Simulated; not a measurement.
Reactions of Ge6H14 (`[GeH3][GeH2][GeH2][GeH2][GeH2][GeH3]`).

Gas-phase electronic energies from the program, PBE0-D4/def2-TZVP geometries. CCSD(T)/CBS is the MP2 limit (def2-TZVPP, def2-QZVPP) plus CCSD(T) − MP2 in def2-TZVPP, frozen cores. This one scheme is used for every species, atoms too. DFT in def2-TZVPP. B3LYP here is the variant with VWN-RPA as its local correlation; programs differ in this. Open shells (•) are unrestricted, without spin–orbit coupling. Spin–orbit coupling would lower the free atoms: clearly for Ge. def2 core potentials past Kr. For Ge, Sn outer-core shells are correlated without core-valence functions, so the limit isn't a true one: a few kJ/mol of doubt a bond, and 10 to 20 or more in all where bonds break to atoms. Scalar relativity is left out up to krypton. One conformer a species, not always the lowest.

```tsv
reaction	B3LYP-D4 (kJ/mol)	CCSD/CBS(def2) (kJ/mol)	PBE0-D4 (kJ/mol)	B2PLYP (kJ/mol)	CCSD(T)/CBS(def2) (kJ/mol)
`[GeH3][GeH2][GeH2][GeH2][GeH2][GeH3]` → 6 Ge• + 14 H•	5208	5244	5180	5143	5304
`[GeH3][GeH2][GeH2][GeH2][GeH2][GeH3]` + `[GeH3][GeH3]` → `[GeH3][GeH2][GeH2][GeH3]` + `[GeH3][GeH2][GeH2][GeH3]`	7	5	6	1	7
`[GeH3][GeH2][GeH2][GeH2][GeH2][GeH3]` + `N[SiH2]S` → `N[SiH2][S][GeH3]` + `[GeH3][GeH2][GeH2][GeH2][GeH3]`	-9	-11	-9	-14	-10
`[GeH3][GeH2][GeH2][GeH2][GeH2][GeH3]` + `O[SiH](O)O` → `O[SiH](O)[O][GeH3]` + `[GeH3][GeH2][GeH2][GeH2][GeH3]`	5	4	15	-3	7
`[GeH3][GeH2][GeH2][GeH2][GeH2][GeH3]` + GeH₄ → `[GeH3][GeH2][GeH2][GeH2][GeH3]` + `[GeH3][GeH3]`	11	8	10	5	10
`[GeH3][GeH2][GeH2][GeH2][GeH2][GeH3]` + `CCO` → `CC[O][GeH3]` + `[GeH3][GeH2][GeH2][GeH2][GeH3]`	18	18	28	10	19
`[GeH3][GeH2][GeH2][GeH2][GeH2][GeH3]` + `[SnH4]` → `[GeH3][SnH3]` + `[GeH3][GeH2][GeH2][GeH2][GeH3]`	-5	-11	-5	-11	-9
`[GeH3][GeH2][GeH2][GeH2][GeH2][GeH3]` + H₂O → `[OH][GeH2][GeH3]` + `[GeH3][GeH2][GeH2][GeH3]`	34	37	43	20	41
`[GeH3][GeH2][GeH2][GeH2][GeH2][GeH3]` + HCl → `[Cl][GeH2][GeH3]` + `[GeH3][GeH2][GeH2][GeH3]`	-22	-21	-18	-33	-16
`[GeH3][GeH2][GeH2][GeH2][GeH2][GeH3]` + `[SiH3]N[SiH3]` → `[SiH3][N]([SiH3])[GeH3]` + `[GeH3][GeH2][GeH2][GeH2][GeH3]`	32	27	36	27	27
```

Largest T1 diagnostic: 0.013, for `[SnH4]`.

Wall-clock times of runs on species here (2 to 20 atoms): PBE0-D4/def2-TZVPP single point (19 runs), 0.2 to 12 s each on 2 to 11 threads, plus one NVIDIA H100 GPU for 3 of the runs; CCSD(T)/def2-QZVPP single point (6 runs), 0.95 to 33 s each on 2 threads, plus one NVIDIA H100 GPU for 3 of the runs; PBE0-D4/def2-TZVP relaxation (19 runs), 0.65 s to 3.9 min each on 2 to 11 threads, plus one NVIDIA H100 GPU for 4 of the runs; PBE0-D4/def2-TZVP vibrational analysis (16 runs), 0.8 s to 6.4 min each on 2 to 4 threads, plus one NVIDIA H100 GPU for one of the runs. They ran on AMD EPYC 7R13 or Arm Neoverse V1 (where recorded). Some hosts and some GPUs were shared, and the program was a development build.
